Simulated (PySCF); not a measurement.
**A survey of 33S NMR shifts**

Calculated, not measured (PySCF 2.14): shielding tensors at PBE0/pcSseg-1 (GIAO), GFN2-xTB geometry. One averaged value for each set of equivalent atoms, non-relativistic Hamiltonian, gas phase, one computed conformer.

Shieldings were converted by a linear fit to measured shifts: 33S (scatter 33.3 ppm rms vs sulfate, solution or neat liquid). A few per cent of atoms miss by over 2 rms, more outside the fitted compound classes.

Task: Give the 33S shifts of `CC(=C(F)F)[SiH]1SCCS1`, `F/C=C(/CF)[SiH]1SCCS1`, `C[SiH2]CS[Si@H](O)O[SiH3]`, `[SiH3]S[C@@H]([SiH3])O[SiH2]S`, `C[SiH2]O[SiH2]S[SiH2]S`.

Result: 
| compound | environment | δ (ppm) |
| --- | --- | --- |
| CC(=C(F)F)[SiH]1SCCS1 | sulfur bonded to C, Si, in a 5-membered ring (×2) | -432 |
| F/C=C(/CF)[SiH]1SCCS1 | sulfur bonded to C, Si, in a 5-membered ring (×2) | -431 |
| C[SiH2]CS[Si@H](O)O[SiH3] | sulfur bonded to C, Si | -452 |
| [SiH3:1][S:2][C@@H:3]([SiH3:4])[O:5][SiH2:6][SH:7] | S2: sulfur bonded to C, Si | -415 |
| [SiH3:1][S:2][C@@H:3]([SiH3:4])[O:5][SiH2:6][SH:7] | S7: sulfur bonded to Si, H | -550 |
| [CH3:1][SiH2:2][O:3][SiH2:4][S:5][SiH2:6][SH:7] | S5: sulfur bonded to 2 Si | -541 |
| [CH3:1][SiH2:2][O:3][SiH2:4][S:5][SiH2:6][SH:7] | S7: sulfur bonded to Si, H | -555 |

Timing: 5 timed runs behind this (PBE0/pcSseg-1 NMR shielding; inputs of 17 to 20 atoms) needed 51 s to 1.9 min of wall time each (median 58 s), on one thread of various Arm Neoverse processors. The hosts were shared with other jobs.
